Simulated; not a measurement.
Consider the ligand exchange at the Si–C bond: `FCC[SiH3]` + `[OH][Sn][OH]` → `[OH][Sn][O][SiH3]` + `CCF`.

Calculated with an electronic-structure code (gas phase, PBE0-D4/def2-TZVP geometries, no zero-point term in ΔE). CCSD(T)/CBS adds triple-zeta CCSD(T) − MP2 to the extrapolated MP2 energy (def2 sets, frozen cores). DFT in def2-TZVPP. B3LYP here is the variant with VWN-RPA as its local correlation; programs differ in this. Elements past krypton have def2 core potentials. For Sn outer-core shells are correlated without core-valence functions, which leaves a few kJ/mol of doubt a bond. One conformer a species, not always the lowest.

`FCC[SiH3]`:

Cartesian coordinates in Å:
```
F 0.820 1.300 1.308
C 1.003 -0.040 1.001
C -0.231 -0.596 0.331
Si -0.790 0.383 -1.180
H 1.876 -0.108 0.344
H 1.228 -0.557 1.940
H -0.021 -1.623 0.012
H -1.057 -0.653 1.047
H -1.360 1.701 -0.808
H 0.366 0.591 -2.094
H -1.832 -0.398 -1.901
```

`[OH][Sn][OH]`:

Z-matrix (Å, degrees):
```
O
Sn 1 1.987
H 1 0.960 2 116.9
O 2 1.966 1 91.9 3 180.0
H 4 0.964 2 111.9 1 0.0
```

`[OH][Sn][O][SiH3]`:

```xyz
8

O     1.345    0.835   -1.878
Sn   -0.475    0.225   -2.328
O    -1.036   -0.306   -0.495
Si   -0.496   -0.367    1.039
H     1.602    0.768   -0.952
H    -0.539   -1.762    1.554
H     0.921    0.107    1.136
H    -1.321    0.500    1.923
```

`CCF`:

```xyz
8

C    -0.211    0.676    0.302
C     0.131   -0.661   -0.295
F     1.507   -0.810   -0.372
H    -1.296    0.789    0.361
H     0.187    1.487   -0.310
H     0.200    0.766    1.310
H    -0.265   -0.762   -1.310
H    -0.253   -1.485    0.314
```

Q: Is it downhill or uphill in electronic energy at CCSD(T)/CBS, and by how much? (Estimate.)

A: The calculation gave: Downhill: ΔE = -117.1 kJ/mol.

Q: What do these levels give: B3LYP-D4, r2SCAN0-D4, ωB97X-V, r2SCAN, LC-ωPBE, HF/CBS(def2)? (Estimate.)

A: The calculation gave: B3LYP-D4 -120.7, r2SCAN0-D4 -116.7, ωB97X-V -115.1, r2SCAN -113.5, LC-ωPBE -111.0, HF/CBS(def2) -140.4 kJ/mol.

Largest T1 diagnostic among the species: 0.018.

From r2SCAN to r2SCAN0 (25 % exact exchange), in def2-TZVPP and without D4, ΔE moves by −3.1 kJ/mol. In def2-TZVPP, CCSD(T) changes the Hartree–Fock value by +21.4 kJ/mol (the triples alone add +2.7 kJ/mol) and MP2 changes it by +19.1 kJ/mol. Leaving LDA and LC-ωPBE aside and taking each functional with its dispersion term where it has one, the values, not all of them listed here, spread over 28.6 kJ/mol, from BHLYP-D4 to revPBE-D4.

Wall times of runs on species here (5 to 11 atoms): revPBE-D4/def2-TZVPP single point (4 runs), 1 to 3.2 s each; PBE0-D4/def2-TZVPP single point (4 runs), 1.4 to 4.1 s each; B3LYP-D4/def2-TZVPP single point (4 runs), 1.8 to 7 s each; r2SCAN0-D4/def2-TZVPP single point (4 runs), 2.2 to 7 s each; PBE0-D4/def2-TZVP relaxation (4 runs), 9.5 to 38 s each; PBE0-D4/def2-TZVP vibrational analysis (4 runs), 30 s to 3.3 min each. They ran on 2 to 4 threads of Arm Neoverse V1 or Arm Neoverse V2 (where recorded). Some hosts were shared, so the times are rough. The program was a development build.
